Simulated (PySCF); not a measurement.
EPR parameters of [C5H6FNO2]-

Compound: C5H6FNO2 (charge -1 and doublet state).
Z-matrix (Å and degrees, GFN2-xTB geometry), rows numbered from 1:
```
C 
O   1  1.4164
C   2  1.3977  1  114.76
C   3  1.4425  2  124.86  1   -55.71
F   4  1.4273  3  116.82  2   -74.93
C   4  1.5126  3  106.95  2   157.26
C   6  1.5206  4  102.82  3   -19.29
O   7  1.2407  6  127.89  4  -173.13
N   7  1.3466  6  106.74  4     9.51
H   1  1.0923  2  107.31  3   177.31
H   1  1.0954  2  110.33  3    57.60
H   1  1.0982  2  111.32  3   -62.92
H   6  1.1041  4  112.97  3    99.17
H   6  1.0995  4  113.52  3  -139.27
H   9  1.0086  3  122.47  2    28.14
```

The hyperfine couplings belong to this conformer and change with its torsions.

As a line formula: `COC1=C(F)C[C]([O-])N1` [radical] (charge -1).

Method used: UKS B3LYP, pcH-1 on C F H N O, non-relativistic, mean-field spin-orbit, GIAO in PySCF 2.14.0. Whether the extra electron is bound in the gas phase wasn't checked; a finite basis holds it in any case. Couplings are sensitive to structure, and on GFN2-xTB geometries they can be far from those on DFT ones, by a factor of two or more for some ions and for spin on atoms past the first row. No stability test was run, so a lower SCF solution isn't excluded.

| Property | Result |
| --- | --- |
| g1, g2, g3 | 2.00172, 2.00315, 2.00365 |
| g_iso | 2.00284 |
| Form of g | rhombic: the two nearest values differ by 26 % of g3 − g1 |
| ⟨S²⟩ | 0.7570 (exact 0.7500) |
| HOMO–LUMO gap, α and β orbitals | 3.40, 3.79 eV |
| Total energy | -499.14933 Eh |
| Basis functions | 285 |

Isotropic coupling and dipolar principal values T1 to T3, in 10⁻⁴ cm⁻¹ (1 × 10⁻⁴ cm⁻¹ = 2.998 MHz):

```
atom  isotope  a_iso     T1     T2    T3  Mulliken spin population
  C1      13C    6.8   -2.1   -1.7   3.7                      0.08
  O2      17O  -53.7   -0.9    0.2   0.7                     -0.01
  C3      13C   41.0  -15.0  -13.9  28.8                      0.43
  C4      13C   36.2  -13.0  -10.7  23.7                      0.36
  F5      19F  119.1  -39.5  -29.2  68.7                      0.03
  C6      13C    1.4   -0.6   -0.1   0.7                     -0.03
  C7      13C    8.3   -2.0   -1.5   3.5                      0.06
  O8      17O   -1.6   -4.7    2.3   2.4                      0.04
  N9      14N   -1.0   -0.6    0.2   0.4                     -0.03
 H10       1H   -1.3   -1.2   -0.4   1.6                      0.00
 H11       1H   -1.6   -1.7    0.1   1.6                      0.00
 H12       1H   -1.4   -1.0   -0.3   1.2                      0.00
 H13       1H   13.1   -0.8   -0.6   1.4                      0.06
 H14       1H   20.6   -1.0   -0.8   1.8                      0.02
 H15       1H    2.9   -1.1   -0.6   1.7                      0.00
```

The largest Mulliken spin populations are on C3 (+0.43), C4 (+0.36), C1 (+0.08) and C7 (+0.06).

The SMILES `COC1=C(F)C[C]([O-])N1` draws the unpaired electron on C7, whose computed spin population is only +0.06.

Under fast tumbling the dipolar parts average out, and these isotropic splittings remain: 1 × 19F (F5, I = 1/2, 2 lines) with 12.74 mT, 2 × 1H (H13/H14, I = 1/2, 3 lines) with 1.80 mT, 1 × 1H (H15, I = 1/2, 2 lines) with 0.31 mT, 3 × 1H (H10/H11/H12, I = 1/2, 4 lines) with 0.16 mT and 1 × 14N (N9, I = 1, 3 lines) with 0.10 mT.

Means are taken over nuclei equivalent by connectivity, which assumes that they swap fast. The 1H value of +50.5 MHz is a mean of couplings from 39.3 to 61.8 MHz in this one geometry, not an average over conformers.

The 13C coupling of C3 (123.0 MHz) shows only in satellite lines or after enrichment, since that isotope makes up about 1.07 % of natural carbon.

The 17O coupling of O2 (-161.0 MHz) shows only in satellite lines or after enrichment, since that isotope makes up about 0.038 % of natural oxygen.

β density exceeds α density at some nuclei, such as N9 (-0.0091), spin density in bohr⁻³. In a single determinant that takes different orbitals for the two spins, that is spin polarisation.

Timing: the PySCF run behind this (15 atoms in its input) needed 67 s of wall time on one thread of Arm Neoverse V2, with a peak memory of 0.98 GiB. The host was shared with other jobs, which can slow a run.
